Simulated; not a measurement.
Reactions of `C[O][SbH][CH](C)C`.

Program: an electronic-structure code. Geometries: PBE0-D4/def2-TZVP. ΔE: electronic, gas phase. CCSD(T)/CBS is the MP2 limit (def2-TZVPP, def2-QZVPP) plus CCSD(T) − MP2 in def2-TZVPP, frozen cores. This one scheme is used for every species, atoms too. Open shells (•) are unrestricted, without spin–orbit coupling. Spin–orbit coupling would lower the free atoms: a little for C, O. Elements past krypton have def2 core potentials. For Sb outer-core shells are correlated without core-valence functions, so the limit isn't a true one: a few kJ/mol of doubt a bond, and 10 to 20 or more in all where bonds break to atoms. One conformer a species, not always the lowest.

```tsv
reaction	CCSD(T)/CBS(def2) (eV)
`C[O][SbH][CH](C)C` + SiH₄ → `C[O][SbH][SiH3]` + `CCC`	-0.43
`C[O][SbH][CH](C)C` + `CCO` → `CC[O][SbH][O]C` + `CCC`	-0.57
`C[O][SbH][CH](C)C` + NH₃ → `C[O][SbH][NH2]` + `CCC`	?
`C[O][SbH][CH](C)C` → `C[CH](C)[SbH2]` + `C=O`	1.19
`C[O][SbH][CH](C)C` + H–F → `C[O][SbH][F]` + `CCC`	-0.85
`C[O][SbH][CH](C)C` + H₂ → `C[CH](C)[SbH2]` + CH₃OH	?
`C[O][SbH][CH](C)C` → 4 C• + 11 H• + O• + Sb•	64.46
```

**Question.** Fill in the missing values. (An estimate is asked.)

**Answer.** The calculation gave: `C[O][SbH][CH](C)C` + NH₃ → `C[O][SbH][NH2]` + `CCC`: -0.22 eV; `C[O][SbH][CH](C)C` + H₂ → `C[CH](C)[SbH2]` + CH₃OH: -0.10 eV.

Largest T1 diagnostic: 0.015, for `C=O`.

Wall times of runs on species here (2 to 17 atoms): PBE0-D4/def2-TZVPP single point (14 runs), 0.05 to 8 s each on 2 to 4 threads, plus one NVIDIA H100 GPU for 2 of the runs; CCSD(T)/def2-TZVPP single point (14 runs), 0.1 s to 4.2 min each on 2 to 4 threads, plus one NVIDIA H100 GPU for 2 of the runs. They ran on AMD EPYC 7R13 or Arm Neoverse V1 (where recorded). Some hosts and some GPUs were shared with other jobs. The program was a development build.
